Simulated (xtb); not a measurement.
xtb was given this input:
```
$ xtb mol.xyz --gfn 2 --uhf 1 --grad --json

# file mol.xyz
8

O      0.00320980     0.03712410     1.10077705
C     -0.00470459     1.13278412     0.30613156
C      0.00607725    -1.03890390     0.29073263
C     -0.00668530     0.73246643    -0.98335742
C      0.00019942    -0.67268721    -1.02298200
H     -0.00805670     2.09460371     0.77436666
H      0.01233026    -2.00397519     0.75783522
H      0.00072736    -1.30957797    -1.88156691
```

Problem. What does this run give for the dipole moment, total energy, partial charges in atom order?

Solution. 
```json
{
  "dipole_moment": "0.53 D",
  "total_energy": "-14.0229 Eh",
  "partial_charges_in_atom_order": "O1 -0.18, C2 0.07, C3 0.07, C4 -0.07, C5 -0.05, H6 0.06, H7 0.05, H8 0.05"
}
```
